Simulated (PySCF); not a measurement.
A species of formula C5H12O2Si has this rotational fingerprint, computed with PySCF, PBE0-D3(BJ)/def2-SVP geometry optimisation, gas phase:

| Quantity | Value |
| --- | --- |
| Rotational constants | A = 3975, B = 774.5, C = 724.4 MHz |
| Dipole components | \|μa\| = 0.48 D, \|μb\| = 0.02 D, \|μc\| = 1.03 D |
| Inertial defect | -81.99 u·Å² |
| κ | -0.97 |

Problem. Which candidate fits, each taken in the one conformer that was computed?
A. `[CH3:1][CH:2]([CH3:3])[CH2:4][C:5](=[O:6])[O:7][SiH3:8]` with C1–C2–C4–C5 168°, C2–C4–C5–O6 -15°, C4–C5–O7–Si8 178°
B. `[CH3:1][CH2:2][O:3][C@@H:4]1[CH2:5][O:6][SiH2:7][CH2:8]1` with C1–C2–O3–C4 175°, C2–O3–C4–C5 -168°, O3–C4–C5–O6 -165°, C4–C5–O6–Si7 26°, C5–O6–Si7–C8 -4°, O6–Si7–C8–C4 -18°
C. `[CH3:1][CH2:2][CH2:3][CH2:4][C:5](=[O:6])[O:7][SiH3:8]` with C1–C2–C3–C4 180°, C2–C3–C4–C5 178°, C3–C4–C5–O6 -7°, C4–C5–O7–Si8 178°
D. `[CH3:1][CH2:2][SiH:3]1[O:4][CH2:5][CH2:6][CH2:7][O:8]1` with C1–C2–Si3–O4 58°, C2–Si3–O4–C5 -150°, Si3–O4–C5–C6 48°, O4–C5–C6–C7 -59°, C5–C6–C7–O8 58°
E. `[CH2:1]=[CH:2][O:3][SiH2:4][O:5][CH:6]([CH3:7])[CH3:8]` with C1–C2–O3–Si4 -8°, C2–O3–Si4–O5 -175°, O3–Si4–O5–C6 61°, Si4–O5–C6–C7 98°
F. `[CH3:1][O:2][SiH2:3][O:4][CH2:5][CH:6]1[CH2:7][CH2:8]1` with C1–O2–Si3–O4 63°, O2–Si3–O4–C5 63°, Si3–O4–C5–C6 81°, O4–C5–C6–C7 75°

Solution. E. It is C=CO[SiH2]OC(C)C, a near-prolate asymmetric top, point group C1. The candidates at the same level (rigid rotor, commonest isotopes):

```json
{"SMILES": "CC(C)CC(=O)O[SiH3]", "A (MHz)": "4693", "B (MHz)": "732.9", "C (MHz)": "691.3", "μa (D)": "0.27", "μb (D)": "1.17", "μc (D)": "0.60", "Δ (u·Å²)": "-66.22", "point group": "C1", "rotor": "near-prolate asymmetric top"}
{"SMILES": "C=CO[SiH2]OC(C)C", "A (MHz)": "3975", "B (MHz)": "774.5", "C (MHz)": "724.4", "μa (D)": "0.48", "μb (D)": "0.02", "μc (D)": "1.03", "Δ (u·Å²)": "-81.99", "point group": "C1", "rotor": "near-prolate asymmetric top"}
{"SMILES": "CCCCC(=O)O[SiH3]", "A (MHz)": "7405", "B (MHz)": "556.9", "C (MHz)": "528.3", "μa (D)": "0.36", "μb (D)": "1.44", "μc (D)": "0.02", "Δ (u·Å²)": "-19.00", "point group": "near Cs", "rotor": "near-prolate asymmetric top"}
{"SMILES": "CCO[C@@H]1CO[SiH2]C1", "A (MHz)": "4763", "B (MHz)": "832.8", "C (MHz)": "743.0", "μa (D)": "1.51", "μb (D)": "1.67", "μc (D)": "0.46", "Δ (u·Å²)": "-32.76", "point group": "C1", "rotor": "near-prolate asymmetric top"}
{"SMILES": "CO[SiH2]OCC1CC1", "A (MHz)": "4620", "B (MHz)": "729.2", "C (MHz)": "689.5", "μa (D)": "0.28", "μb (D)": "0.91", "μc (D)": "0.21", "Δ (u·Å²)": "-69.56", "point group": "C1", "rotor": "near-prolate asymmetric top"}
{"SMILES": "CC[SiH]1OCCCO1", "A (MHz)": "2789", "B (MHz)": "1284", "C (MHz)": "1164", "μa (D)": "1.09", "μb (D)": "0.02", "μc (D)": "0.40", "Δ (u·Å²)": "-140.53", "point group": "–", "rotor": "asymmetric top"}
```

`CC(C)CC(=O)O[SiH3]` has A 18 % too high; `CC[SiH]1OCCCO1` has B 66 % too high; `CO[SiH2]OCC1CC1` has A 16 % too high; `CCCCC(=O)O[SiH3]` has A 86 % too high; `CCO[C@@H]1CO[SiH2]C1` has A 20 % too high. No structure here is proved a minimum.

Time and hardware: 6 timed runs behind this (PBE0-D3(BJ)/def2-SVP geometry optimisation; inputs of 20 atoms) took 2 to 6 min of wall time each (median 3.9 min), on one thread of various AMD EPYC, Arm Neoverse and Intel Xeon processors. The hosts were shared, so the times are rough.
